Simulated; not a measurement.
**One step, several reactants**

Ligand exchange through a proton shuttle: in every member these bonds form or tighten: H–H, H–O, N–Si; these break or loosen: H–N, H–O, H–Si. Only the spectator groups change.

Gas-phase electronic energies, without zero-point energy, by CCSD(T) at an estimated basis limit (MP2 extrapolated from triple and quadruple zeta, plus CCSD(T) − MP2 in triple zeta); the program, def2-TZVPP and QZVPP, frozen cores, on PBE0-D4/def2-TZVP structures. Extrapolation: Hartree–Fock as exp(−7.88 √X), correlation as X^−2.97. All energies, in kcal/mol, count from the separated reactants, without counterpoise correction; the start and end structures are the complexes reached by relaxing down from the saddle, and deeper ones may exist. Brackets give SMILES, or, where every atom is bracketed, only which atoms are joined. Steps whose reference was doubtful or whose search ended elsewhere are left out.

| reactants | products | start structure | saddle | end structure |
| --- | --- | --- | --- | --- |
| SiH₃Cl ([SiH3][Cl]) + H₂O + NH₃ | SiNH₄Cl ([NH2][SiH2][Cl]) + H₂O + H₂ | -11.14 | 31.35 | -15.02 |
| SiH₂Cl₂ ([Cl][SiH2][Cl]) + H₂O + NH₃ | SiNH₃Cl₂ ([NH2][SiH]([Cl])[Cl]) + H₂O + H₂ | -12.18 | 25.32 | -16.65 |
| SiH₄ + H₂O + NH₃ | SiNH₅ ([NH2][SiH3]) + H₂O + H₂ | -5.83 | 35.48 | -10.90 |
| SiNH₅ ([NH2][SiH3]) + H₂O + NH₃ | SiN₂H₆ ([NH2][SiH2][NH2]) + H₂O + H₂ | -6.61 | 26.15 | -18.20 |
| CH₆Si ([CH3][SiH3]) + H₂O + NH₃ | CH₇NSi ([CH3][SiH2][NH2]) + H₂O + H₂ | -9.44 | ? | -13.20 |
| C₃H₁₀Si (C[SiH](C)C) + H₂O + NH₃ | C₃H₁₁NSi (C[Si](C)(C)N) + H₂O + H₂ | -6.57 | 34.73 | -15.75 |

(1) Fit a straight line of the saddle against the end structure to the 5 complete rows, and use it to predict the missing value.

No T1 diagnostic of these runs exceeds 0.012.

For scale, one of the runs: CCSD(T)/def2-TZVPP, 407 basis functions, launched by `dft run in.yaml --threads 4 --pin off --events-out ev --progress --plain --max-ram 66560MiB --backend cuda --devices 0, --max-vram 37GiB`. The run took 33 s on 4 CPU threads of an AMD EPYC 7R13 and a share of one NVIDIA H100 (shared host), with 0.88 GiB of host memory at its peak.

Results:

(1) Means: x̄ = -15.30, ȳ = 30.61. Σ(x − x̄)(y − ȳ) = 39.86 and Σ(x − x̄)² = 29.87, so the slope is 1.334 (correlation 0.77, a loose relation). For x = -13.20: y = 30.61 + 1.334 × (-13.20 − (-15.30)) = 33.41 kcal/mol. The calculation gives 33.92 kcal/mol, so the line misses by 0.51 kcal/mol.

Above its own start structure that saddle lies 43.36 kcal/mol.
